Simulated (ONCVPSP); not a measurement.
**Building the ONCV potential for radium (PBE, scalar-relativistic).**

Input for ONCVPSP 4.0.1:

```
# ATOM AND REFERENCE CONFIGURATION
# atsym  z   nc   nv     iexc    psfile
  Ra 88.00   13    4        4      upf
#
#   n    l    f
    1    0    2.00
    2    0    2.00
    2    1    6.00
    3    0    2.00
    3    1    6.00
    3    2   10.00
    4    0    2.00
    4    1    6.00
    4    2   10.00
    4    3   14.00
    5    0    2.00
    5    1    6.00
    5    2   10.00
    6    0    2.00
    6    1    6.00
    7    0    1.75
    7    1    0.25
#
# PSEUDOPOTENTIAL AND OPTIMIZATION
# lmax
    2
#
#   l,   rc,      ep,       ncon, nbas, qcut
    0    2.20    0.00    4    7    4.70
    1    3.90    0.00    4    7    3.90
    2    4.05    0.13    4    8    2.30
#
# LOCAL POTENTIAL
# lloc, lpopt,  rc(5),   dvloc0
    4    3    2.20    1.00
#
# VANDERBILT-KLEINMAN-BYLANDER PROJECTORs
# l, nproj, debl
    0    2    2.70
    1    2    3.90
    2    2    0.70
#
# MODEL CORE CHARGE
# icmod, fcfact, rcfact
    2    0.25    0.90
#
# LOG DERIVATIVE ANALYSIS
# epsh1, epsh2, depsh
   -3.00    5.00    0.02
#
# OUTPUT GRID
# rlmax, drl
    6.00    0.01
#
# TEST CONFIGURATIONS
# ncnf
    4
# nvcnf
#   n    l    f
    4
    6    0    2.00
    6    1    6.00
    7    0    2.00
    7    1    0.00
#
    4
    6    0    2.00
    6    1    6.00
    7    0    1.00
    7    1    0.00
#
    4
    6    0    2.00
    6    1    6.00
    7    0    0.00
    7    1    0.00
#
    5
    6    0    2.00
    6    1    6.00
    7    0    1.50
    7    1    0.00
    6    2    0.50
#
```

Command:

```bash
oncvpsp.x < Ra.dat > Ra.out
```

Output (shortened: citation, most of the input echo, consistency checks and plot data are left out):

```
ONCVPSP  (Optimized Norm-Conservinng Vanderbilt PSeudopotential)
scalar-relativistic version 4.0.1

#   n    l    f        energy (Ha)
    1    0    2.00    -3.8309144E+03
    2    0    2.00    -7.0403601E+02
    2    1    6.00    -5.9289904E+02
    3    0    2.00    -1.7464889E+02
    3    1    6.00    -1.4344321E+02
    3    2   10.00    -1.1458761E+02
    4    0    2.00    -4.2859583E+01
    4    1    6.00    -3.2654457E+01
    4    2   10.00    -2.1780331E+01
    4    3   14.00    -1.0027738E+01
    5    0    2.00    -8.9234334E+00
    5    1    6.00    -5.8793250E+00
    5    2   10.00    -2.5564975E+00
    6    0    2.00    -1.2982687E+00
    6    1    6.00    -6.2217033E-01
    7    0    1.75    -1.2798795E-01
    7    1    0.25    -4.3236925E-02

Reference configufation results
  iterations    24
  all-electron total energy (Ha)   -2.49742892D+04

Begin loop to  construct optimized pseudo wave functions
and semi-local pseudopoentials for all angular momenta

Calculating optimized projector #   1

 for l=   0

    Fraction of norm inside rc  0.842877
    Optimizing pswf for qcut=   4.70 a_B^-1,  ecut=  11.04 Ha
    Residual kinetic energy error=  1.17D-04 Ha

    Energy error per electron        Cutoff
         Ha          eV             Ha
         0.01000     0.27211        7.22
         0.00100     0.02721        9.26
         0.00010     0.00272       12.11
         0.00001     0.00027       25.23

Calculating optimized projector #   2

 for l=   0

    Fraction of norm inside rc  0.045136
    Optimizing pswf for qcut=   4.70 a_B^-1,  ecut=  11.04 Ha
    Residual kinetic energy error=  4.46D-05 Ha

    Energy error per electron        Cutoff
         Ha          eV             Ha
         0.01000     0.27211        5.57
         0.00100     0.02721        8.38
         0.00010     0.00272       10.47
         0.00001     0.00027       16.37

Calculating optimized projector #   1

 for l=   1

    Fraction of norm inside rc  0.980405
    Optimizing pswf for qcut=   3.90 a_B^-1,  ecut=   7.60 Ha
    Residual kinetic energy error=  6.42D-09 Ha

    Energy error per electron        Cutoff
         Ha          eV             Ha
         0.01000     0.27211        2.84
         0.00100     0.02721        3.88
         0.00010     0.00272        4.81
         0.00001     0.00027        5.60

Calculating optimized projector #   2

 for l=   1

    Fraction of norm inside rc  0.078356
    Optimizing pswf for qcut=   3.90 a_B^-1,  ecut=   7.60 Ha
    Residual kinetic energy error=  2.50D-08 Ha

    Energy error per electron        Cutoff
         Ha          eV             Ha
         0.01000     0.27211        1.73
         0.00100     0.02721        2.86
         0.00010     0.00272        3.73
         0.00001     0.00027        4.58

WARNING wellstate: localized bound state found for n= 6 l= 2
WARNING this state with energy -0.05690761
WARNING will be used for the first projector

   Wellstate for l =  2  n =  8
     eigenvalue =   0.6431
     asymptotic potential =   1.1431
     half-point radius =  8.1851

Calculating optimized projector #   1

 for l=   2

    Fraction of norm inside rc  0.546446
    Optimizing pswf for qcut=   2.30 a_B^-1,  ecut=   2.66 Ha
    Residual kinetic energy error=  1.15D-03 Ha

    Energy error per electron        Cutoff
         Ha          eV             Ha
         0.01000     0.27211        1.88
         0.00100     0.02721        2.83
         0.00010     0.00272       10.72
         0.00001     0.00027       14.23

Calculating optimized projector #   2

 for l=   2

    Fraction of norm inside rc  0.216834
    Optimizing pswf for qcut=   2.30 a_B^-1,  ecut=   2.66 Ha
    Residual kinetic energy error=  7.57D-03 Ha

    Energy error per electron        Cutoff
         Ha          eV             Ha
         0.01000     0.27211        2.51
         0.00100     0.02721        4.05
         0.00010     0.00272        9.09
         0.00001     0.00027       16.14

Construct Vanderbilt / Kleinmman-Bylander projectors

B matrix Hermiticity error, ll=   0
   1   2    8.5735E-05

  Orthonormal projector coefficients  5.3325E+00 -2.1296E-01

B matrix Hermiticity error, ll=   1
   1   2    2.0751E-05

  Orthonormal projector coefficients  8.7536E-01  2.0759E-01

B matrix Hermiticity error, ll=   2
   1   2   -2.2555E-05

  Orthonormal projector coefficients  1.0292E+00 -8.8840E-01

Model core correction analysis
  based on d2Exc/dn_idn_j

d2excae - all-electron derivatives

   -2.334578D-02   -1.857226D-02   -1.514052D-03   -7.926621D-04
   -1.857212D-02   -2.071114D-02   -3.456690D-03   -8.601037D-04
   -1.513458D-03   -3.455135D-03   -2.419273D-02   -1.778628D-02
   -7.926027D-04   -8.591120D-04   -1.777305D-02   -2.699542D-02

d2excps - pseudofunction derivatives with no core correction

   -3.358045D-02   -2.469216D-02   -2.363122D-03   -1.153160D-03
   -2.469338D-02   -2.266854D-02   -4.125359D-03   -1.034893D-03
   -2.362711D-03   -4.123775D-03   -2.438827D-02   -1.784369D-02
   -1.153211D-03   -1.033912D-03   -1.783049D-02   -2.701164D-02

rms 2nd derivative error    3.411427E-03

amplitude prefactor, scale prefactor
    8.6682    1.1879

d2excps - pseudofunction derivatives with core correction

   -2.391075D-02   -1.903859D-02   -1.507593D-03   -7.625098D-04
   -1.903870D-02   -1.933314D-02   -3.606621D-03   -7.953529D-04
   -1.506966D-03   -3.605010D-03   -2.430032D-02   -1.780735D-02
   -7.624575D-04   -7.943548D-04   -1.779415D-02   -2.699467D-02

rms 2nd derivative error    4.123830E-04

Pseudoatom total energy  -24.634111

Diagnostic tests using Vanderbilt-Kleinman-Bylander pseudopotentials
  1 or more projectors used as specified by nproj input data

   l    rcore       rmatch      e in        delta e   norm test  slope test

   0   2.2016276   2.2684738  -1.2982687  -0.0000021   1.0001161   1.0001201
   0   2.2016276   2.2684738  -0.1279879   0.0000014   1.0000317   1.0000310

   1   3.9097592   4.0284680  -0.6221703   0.0000001   1.0000686   1.0000657
   1   3.9097592   4.0284680  -0.0432369   0.0000002   1.0000085   1.0000071

   2   4.0526388   4.1756857  -0.0569076   0.0000000   1.0000158   1.0000156
   2   4.0526388   4.1756857   0.6430924   0.0000034   1.0000578   1.0000578

 Testing for bound ghosts
   n   l    E NL Schr. Eq   E Basis Diag.   E Cutoff

   1   0       -1.298271       -1.298268     39.06
   2   0       -0.127987       -0.075508     39.06

   2   1       -0.622170       -0.622166     14.74
   3   1       -0.043237       -0.035810     14.74

   3   2       -0.056908       -0.056172     20.94

 Testing for highly-localized positive-energy ghosts
       l    <radius>/rc     E Basis Diag.   E Cutoff

       0        0.795624        7.134581     39.06  WARNING - GHOST(+)

Test configuration 0

   n   l     f        eae           eps        diff
   1   0  2.0000-3830.91441098
   2   0  2.0000 -704.03600882
   2   1  6.0000 -592.89903700
   3   0  2.0000 -174.64889426
   3   1  6.0000 -143.44320923
   3   2 10.0000 -114.58761226
   4   0  2.0000  -42.85958286
   4   1  6.0000  -32.65445681
   4   2 10.0000  -21.78033146
   4   3 14.0000  -10.02773783
   5   0  2.0000   -8.92343340
   5   1  6.0000   -5.87932504
   5   2 10.0000   -2.55649747
   6   0  2.0000   -1.29826871   -1.29827083   -2.11D-06
   6   1  6.0000   -0.62217033   -0.62217021    1.23D-07
   7   0  1.7500   -0.12798795   -0.12798651    1.44D-06
   7   1  0.2500   -0.04323692   -0.04323674    1.87D-07

    Total energies and differences
      AE_ref= -2.49742892D+04  AE_tst= -2.49742892D+04  dif=  0.00D+00
      PS_ref= -2.46341105D+01  PS_tst= -2.46341105D+01  dif= -4.16D-13
      PSP excitation error=  4.16D-13

Test configuration 1

   n   l     f        eae           eps        diff
   1   0  2.0000-3830.90094581
   2   0  2.0000 -704.02254607
   2   1  6.0000 -592.88558064
   3   0  2.0000 -174.63541542
   3   1  6.0000 -143.42973143
   3   2 10.0000 -114.57413411
   4   0  2.0000  -42.84610549
   4   1  6.0000  -32.64098220
   4   2 10.0000  -21.76685889
   4   3 14.0000  -10.01426514
   5   0  2.0000   -8.90999178
   5   1  6.0000   -5.86590726
   5   2 10.0000   -2.54312686
   6   0  2.0000   -1.28497173   -1.28503035   -5.86D-05
   6   1  6.0000   -0.60928112   -0.60933409   -5.30D-05
   7   0  2.0000   -0.12059893   -0.12060413   -5.21D-06

    Total energies and differences
      AE_ref= -2.49742892D+04  AE_tst= -2.49743103D+04  dif= -2.10D-02
      PS_ref= -2.46341105D+01  PS_tst= -2.46551329D+01  dif= -2.10D-02
      PSP excitation error= -1.67D-07

Test configuration 2

   n   l     f        eae           eps        diff
   1   0  2.0000-3831.11208771
   2   0  2.0000 -704.23353264
   2   1  6.0000 -593.09655715
   3   0  2.0000 -174.84636500
   3   1  6.0000 -143.64067711
   3   2 10.0000 -114.78508317
   4   0  2.0000  -43.05696922
   4   1  6.0000  -32.85182607
   4   2 10.0000  -21.97768594
   4   3 14.0000  -10.22508493
   5   0  2.0000   -9.12050053
   5   1  6.0000   -6.07626928
   5   2 10.0000   -2.75315950
   6   0  2.0000   -1.49371631   -1.49365675    5.96D-05
   6   1  6.0000   -0.81570177   -0.81568311    1.87D-05
   7   0  1.0000   -0.28321674   -0.28314752    6.92D-05

    Total energies and differences
      AE_ref= -2.49742892D+04  AE_tst= -2.49741101D+04  dif=  1.79D-01
      PS_ref= -2.46341105D+01  PS_tst= -2.44549878D+01  dif=  1.79D-01
      PSP excitation error= -1.65D-05

Test configuration 3

   n   l     f        eae           eps        diff
   1   0  2.0000-3831.35967005
   2   0  2.0000 -704.48080411
   2   1  6.0000 -593.34380972
   3   0  2.0000 -175.09355671
   3   1  6.0000 -143.88786117
   3   2 10.0000 -115.03227425
   4   0  2.0000  -43.30398702
   4   1  6.0000  -33.09880451
   4   2 10.0000  -22.22463120
   4   3 14.0000  -10.47201574
   5   0  2.0000   -9.36681515
   5   1  6.0000   -6.32229822
   5   2 10.0000   -2.99855427
   6   0  2.0000   -1.73618819   -1.73572803    4.60D-04
   6   1  6.0000   -1.05320931   -1.05287170    3.38D-04

    Total energies and differences
      AE_ref= -2.49742892D+04  AE_tst= -2.49737372D+04  dif=  5.52D-01
      PS_ref= -2.46341105D+01  PS_tst= -2.40822561D+01  dif=  5.52D-01
      PSP excitation error=  1.40D-04

Test configuration 4

   n   l     f        eae           eps        diff
   1   0  2.0000-3830.89235845
   2   0  2.0000 -704.01331080
   2   1  6.0000 -592.87635686
   3   0  2.0000 -174.62623597
   3   1  6.0000 -143.42055496
   3   2 10.0000 -114.56491093
   4   0  2.0000  -42.83697806
   4   1  6.0000  -32.63184961
   4   2 10.0000  -21.75770941
   4   3 14.0000  -10.00511820
   5   0  2.0000   -8.90082444
   5   1  6.0000   -5.85671242
   5   2 10.0000   -2.53372178
   6   0  2.0000   -1.27535050   -1.27646518   -1.11D-03
   6   1  6.0000   -0.60096356   -0.60168323   -7.20D-04
   7   0  1.5000   -0.11717150   -0.11717245   -9.49D-07
   6   2  0.5000   -0.04423850   -0.04434097   -1.02D-04

    Total energies and differences
      AE_ref= -2.49742892D+04  AE_tst= -2.49742740D+04  dif=  1.53D-02
      PS_ref= -2.46341105D+01  PS_tst= -2.46188258D+01  dif=  1.53D-02
      PSP excitation error= -2.09D-05
```

The run took about 9.7 s on one core of a shared server CPU.
